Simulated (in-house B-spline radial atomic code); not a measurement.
## RPA and G0W0 on SCAN: Fl III (Fl2+)

Configuration [Rn] 5f14 6d10 7s2, mean-field start SCAN. Computed with a B-spline radial code for spherical atoms: all electrons, scalar-relativistic (spin-free one-electron X2C), finite nucleus, each spin shell either full or empty, empty states to l = 9 with an (l + 1/2)⁻⁴ tail; G0W0 by contour deformation at full frequency.

The configuration is carried over from the isoelectronic series.

Without the two-electron picture change, the correlation of inner shells comes somewhat too large for so heavy an element.

Command:
```bash
python run_gw.py task.json out
```
Settings (radii: box in bohr, nucleus in fm):
```
Z                        114
electrons                112
configuration            [Rn] 5f14 6d10 7s2
hamiltonian              x2c
method                   scan,scan
lmax                     9
rms_radius               6.10357
spin_polarised           False
box_radius               17.55
intervals                68
ion_configuration        [Rn] 5f14 6d10 7s1
```

Cost of the run: 32 s on 1 thread of Arm Neoverse N1 (shared host).

Energies (hartree):

| term | value |
| --- | --- |
| mean-field total | -49362.37159 |
| Hartree-Fock functional on these orbitals | -49345.75198 |
| direct second order | -12.572 |
| second-order exchange | 2.9974 |
| SOSEX correction | 2.8325 |

**Question.** What is the RPA correlation energy, and what remains with SOSEX?

**Answer.** RPA gives -11.048 hartree (-2.68 eV per electron); RPA + SOSEX gives -8.2153, and the second-order doubles -9.5742 hartree (no singles). RPA lacks exchange-type terms and so overcorrelates at short range.

Quasi-particle levels (eV):

```json
{"level": "7s", "occupied": "yes", "mean field": "-30.49", "Σx - vxc": "-3.67", "Σc": "?", "QP weight": "?", "G0W0": "?"}
{"level": "6d", "occupied": "yes", "mean field": "-33.08", "Σx - vxc": "-6.40", "Σc": "-0.18", "QP weight": "0.924", "G0W0": "-39.66"}
{"level": "7p", "occupied": "no", "mean field": "-16.189", "Σx - vxc": "4.34", "Σc": "-1.25", "QP weight": "0.963", "G0W0": "-13.099"}
```

G0W0 = mean field + (Σx - vxc) + Σc, with Σc (partial-wave tail included) taken at the quasi-particle energy. Only the outer levels were computed. Levels of low weight are left out.

**Question.** Where does G0W0 put 7s?

**Answer.** At -35.97 eV, with Σc = -1.82 eV and a quasi-particle weight of 0.948.

**Question.** What does it cost to remove one electron (to [Rn] 5f14 6d10 7s1) by differences of total energies, each species on its own start (correlation terms add to the Hartree-Fock functional)?

**Answer.** SCAN 35.33 eV, Hartree-Fock functional 33.38 eV, + RPA 35.90 eV, + RPA + SOSEX 35.41 eV, + second order 37.42 eV.
